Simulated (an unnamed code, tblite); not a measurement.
Isomers of Zn3F4⁺ (doublet), found by a short tight-binding search and relaxed with r2SCAN-D4/def2-SVP in the unnamed code.

The xTB rows come from tblite. LC-ωPBE has ω = 0.4 bohr⁻¹. Correlated methods freeze 31 core orbitals.

Other spin states weren't relaxed.

A:

```xyz
7

Zn    1.7828    0.7520   -1.2624
Zn    0.1945   -0.5784    1.4544
Zn   -1.4816    0.0401   -0.5424
F    -0.1454    0.6612   -1.6641
F     1.7117   -0.0241    0.5489
F    -1.1663    0.7586    1.2132
F    -0.8956   -1.6094    0.2525
```

B:

```tsv
atom	x (Å)	y (Å)	z (Å)
Zn1	1.300	-0.808	0.779
Zn2	-0.202	1.687	0.221
Zn3	-0.882	-0.804	-1.228
F4	0.694	0.784	1.644
F5	-1.694	0.792	-0.567
F6	-0.052	-1.948	0.055
F7	0.835	0.298	-0.903
```

C:

```xyz
7

Zn   -0.680    2.239   -1.197
Zn    1.158   -0.637    1.135
Zn   -1.144   -0.709   -0.736
F     0.169    0.670   -0.041
F    -0.182   -1.813    0.367
F     2.516   -0.408    2.177
F    -1.837    0.659   -1.704
```

Q: Estimate their order by electronic energy at ωB97X-V/def2-TZVP, counted from the lowest.

A: A (0.00) < C (0.03) < B (0.49), in eV.

Q: Do the other levels pick the same lowest one?

A: Not LDA (SPW92)/def2-TZVP, PBE-D4/def2-SVP, LC-ωPBE/def2-TZVP. Energies above each level's lowest (eV):

```json
{"level": "GFN1-xTB", "A": "0.00", "B": "0.28", "C": "0.12"}
{"level": "GFN2-xTB", "A": "0.00", "B": "0.03", "C": "0.12"}
{"level": "HF/def2-TZVP", "A": "0.00", "B": "1.02", "C": "0.20"}
{"level": "LDA (SPW92)/def2-TZVP", "A": "0.12", "B": "0.00", "C": "0.25"}
{"level": "PBE-D4/def2-SVP", "A": "0.16", "B": "0.00", "C": "0.45"}
{"level": "PBE-D4/def2-TZVP", "A": "0.00", "B": "0.00", "C": "0.04"}
{"level": "r2SCAN-D4/def2-TZVP", "A": "0.00", "B": "0.09", "C": "0.09"}
{"level": "PBE0-D4/def2-SVP", "A": "0.00", "B": "0.02", "C": "0.30"}
{"level": "PBE0-D4/def2-TZVP", "A": "0.00", "B": "0.17", "C": "0.08"}
{"level": "LC-ωPBE/def2-TZVP", "A": "0.02", "B": "0.70", "C": "0.00"}
{"level": "ωB97X-V/def2-TZVP", "A": "0.00", "B": "0.49", "C": "0.03"}
{"level": "RPA@PBE/def2-TZVP", "A": "0.00", "B": "0.13", "C": "0.03"}
{"level": "MP2/def2-TZVP", "A": "0.00", "B": "0.56", "C": "0.05"}
```
Point groups (tolerance 0.1 Å): A C2v, B C3v, C Cs. Lower isomers may exist. From def2-SVP to def2-TZVP the PBE0 values move by up to 0.22 eV, so results in the small set are rough.

Time and hardware: timed runs behind this (inputs of 7 atoms), on AMD EPYC. For example: PBE-D4/def2-SVP single point in the unnamed code (3 runs), 5.5 to 7 s each on 4 threads; PBE-D4/def2-TZVP single point in the unnamed code (3 runs), 13 to 16 s each on 4 threads; LC-wPBE/def2-TZVP single point in the unnamed code (3 runs), 19 to 44 s each on 4 threads; PBE0-D4/def2-TZVP single point in the unnamed code (3 runs), 25 to 49 s each on 4 threads; wB97X-V/def2-TZVP single point in the unnamed code (3 runs), 62 to 68 s each on 4 threads. The hosts were shared with other jobs. The unnamed code was a development build.
